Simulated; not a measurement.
Consider the formal exchange of groups at a B–Si bond: `CB[SiH2]SC` + `C=CBr` → `CB/C=C/Br` + `CS[SiH3]`.

Isolated molecules relaxed with PBE0-D4/def2-TZVP; ΔE leaves out vibrations. CCSD(T)/CBS is the MP2 limit (def2-TZVPP, def2-QZVPP) plus CCSD(T) − MP2 in def2-TZVPP, frozen cores. Functionals use def2-TZVPP. B3LYP here is the variant with VWN-RPA as its local correlation; programs differ in this. For Br outer-core shells are correlated without core-valence functions, which leaves a few kJ/mol of doubt a bond. Scalar relativity is left out up to krypton. Each species was taken in one conformer, which may not be the lowest.

```json
{"level": "PBE-D4", "ΔE (kJ/mol)": "-44.4", "difference from CCSD(T)/CBS": "2.4"}
{"level": "r2SCAN-D4", "ΔE (kJ/mol)": "-49.1", "difference from CCSD(T)/CBS": "-2.3"}
{"level": "PBE0-D4", "ΔE (kJ/mol)": "-44.3", "difference from CCSD(T)/CBS": "2.5"}
{"level": "B3LYP-D4", "ΔE (kJ/mol)": "-48.9", "difference from CCSD(T)/CBS": "-2.1"}
{"level": "ωB97X-V", "ΔE (kJ/mol)": "-44.3", "difference from CCSD(T)/CBS": "2.5"}
{"level": "ωB97M-V", "ΔE (kJ/mol)": "-48.5", "difference from CCSD(T)/CBS": "-1.7"}
{"level": "B2PLYP", "ΔE (kJ/mol)": "-52.6", "difference from CCSD(T)/CBS": "-5.8"}
{"level": "PBE", "ΔE (kJ/mol)": "-45.6", "difference from CCSD(T)/CBS": "1.2"}
{"level": "r2SCAN", "ΔE (kJ/mol)": "-49.5", "difference from CCSD(T)/CBS": "-2.7"}
{"level": "PBE0", "ΔE (kJ/mol)": "-45.5", "difference from CCSD(T)/CBS": "1.3"}
{"level": "B3LYP", "ΔE (kJ/mol)": "-50.8", "difference from CCSD(T)/CBS": "-4.0"}
{"level": "HF/def2-TZVPP", "ΔE (kJ/mol)": "-51.4", "difference from CCSD(T)/CBS": "-4.6"}
{"level": "MP2/def2-TZVPP", "ΔE (kJ/mol)": "-55.5", "difference from CCSD(T)/CBS": "-8.7"}
{"level": "SCS-MP2/def2-TZVPP", "ΔE (kJ/mol)": "-53.9", "difference from CCSD(T)/CBS": "-7.1"}
{"level": "CCSD/def2-TZVPP", "ΔE (kJ/mol)": "-47.2", "difference from CCSD(T)/CBS": "-0.4"}
{"level": "CCSD(T)/def2-TZVPP", "ΔE (kJ/mol)": "-48.2", "difference from CCSD(T)/CBS": "-1.4"}
{"level": "HF/def2-QZVPP", "ΔE (kJ/mol)": "-51.9", "difference from CCSD(T)/CBS": "-5.1"}
{"level": "MP2/def2-QZVPP", "ΔE (kJ/mol)": "-54.8", "difference from CCSD(T)/CBS": "-8.0"}
{"level": "SCS-MP2/def2-QZVPP", "ΔE (kJ/mol)": "-53.2", "difference from CCSD(T)/CBS": "-6.4"}
{"level": "HF/CBS(def2)", "ΔE (kJ/mol)": "-51.9", "difference from CCSD(T)/CBS": "-5.1"}
{"level": "MP2/CBS(def2)", "ΔE (kJ/mol)": "-54.1", "difference from CCSD(T)/CBS": "-7.3"}
{"level": "CCSD/CBS(def2)", "ΔE (kJ/mol)": "-45.7", "difference from CCSD(T)/CBS": "1.1"}
{"level": "CCSD(T)/CBS", "ΔE (kJ/mol)": "-46.8", "difference from CCSD(T)/CBS": "0"}
```

Largest T1 diagnostic among the species: 0.011.

CCSD(T)/CBS has its own doubt, a few kJ/mol and more with outer-core shells, so smaller differences from it don't rank the levels.

Wall times of runs on species here (6 to 14 atoms): PBE-D4/def2-TZVPP single point (4 runs), 0.9 to 4.2 s each; B3LYP-D4/def2-TZVPP single point (4 runs), 1.4 to 7.5 s each; B97M-V/def2-TZVPP single point (3 runs), 3 to 11 s each; wB97M-V/def2-TZVPP single point (4 runs), 4 to 14 s each; MP2/def2-QZVPP single point (4 runs), 6 to 37 s each; CCSD(T)/def2-TZVPP single point (4 runs), 15 s to 7.3 min each. They ran on 4 threads of Arm Neoverse V1 or Arm Neoverse V2 (where recorded). Some hosts were shared, so the times are rough. The program was a development build.
